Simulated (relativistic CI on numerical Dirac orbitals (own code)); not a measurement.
Radial Dirac CI calculation of Pa89+.

Command:

```sh
python run_levels.py task.json out
```

Input:

```
atom Pa  Z=91  charge=89  electrons=2
nucleus A=231  rms_radius_fm=5.6995
hamiltonian dirac-coulomb  breit=off  qed=on  c_scale=0.8
orbitals kli  potential=per-configuration
slater_scale 1
correlation none
mixing on
grid step=0.0125 r_max=1
scf mixing=0.4 start=green max_iterations=150 tolerance=2e-08 node_fill=0.05
configurations
  1s2
  1s 2s
  1s 2p
end
```

Output:

```
SCF 1: 1s2
 iter      energy (Ha)   residual   last orbital (Ha)
    1    -10476.363890   1.13e+00  -5279.07272
    2    -10476.546957   6.75e-01  -5245.94207
    3    -10476.648989   1.58e-03  -5196.50647
    4    -10476.648992   4.70e-04  -5196.58316
    5    -10476.648993   2.88e-07  -5196.61534
    6    -10476.648993   1.18e-07  -5196.61534
    7    -10476.648993   2.00e-11  -5196.61534
SCF 2: 1s 2s
 iter      energy (Ha)   residual   last orbital (Ha)
    1     -6655.456641   7.75e-01  -1401.78974
    2     -6655.547424   4.64e-01  -1391.17294
    3     -6655.595820   1.75e-03  -1375.34638
    4     -6655.595912   3.62e-04  -1375.34380
    5     -6655.595936   1.21e-06  -1375.34289
    6     -6655.595936   3.01e-08  -1375.34291
    7     -6655.595936   6.75e-11  -1375.34291
SCF 3: 1s 2p
 iter      energy (Ha)   residual   last orbital (Ha)
    1     -6444.370611   8.50e-01  -1082.47520
    2     -6444.479902   5.10e-01  -1073.54276
    3     -6444.547915   1.95e-03  -1060.23776
    4     -6444.547886   3.45e-04  -1060.22581
    5     -6444.547880   1.46e-06  -1060.22295
    6     -6444.547880   1.03e-08  -1060.22295
orbital energies (Ha): 1s -5196.6153
configuration averages (Ha): Dirac-Coulomb, Breit, QED
  1s2                         -10476.648993    0.000000   35.252703
  1s 2s                        -6655.595936    0.000000   22.081905
  1s 2p                        -6444.547880    0.000000   18.415200
levels: no., configuration, term, J, E (cm-1), weight
   1 1s2                    1S   0                0.0  1.00
   2 1s 2s                  3S   1        835185159.4  1.00
   3 1s 2p                  3P*  0        835440480.9  1.00
   4 1s 2p                  3P*  1        835677891.4  0.67
   5 1s 2s                  1S   0        837408615.6  1.00
   6 1s 2p                  3P*  2        903948637.4  1.00
   7 1s 2p                  1P*  1        904276767.3  0.67
lowest total energy -10441.430746 Ha
end: converged
```

Against the reference input this run has: speed of light × 0.8, end of the grid at 1.0 bohr, Breit term off. The reference run ends at -9363.947571 Ha with Breit and QED terms. With a changed speed of light or nuclear radius the levels are not those of the real ion, and the QED model is not rescaled.

Run time about 0.041 s of CPU on one thread of Neoverse-V1 (shared host).
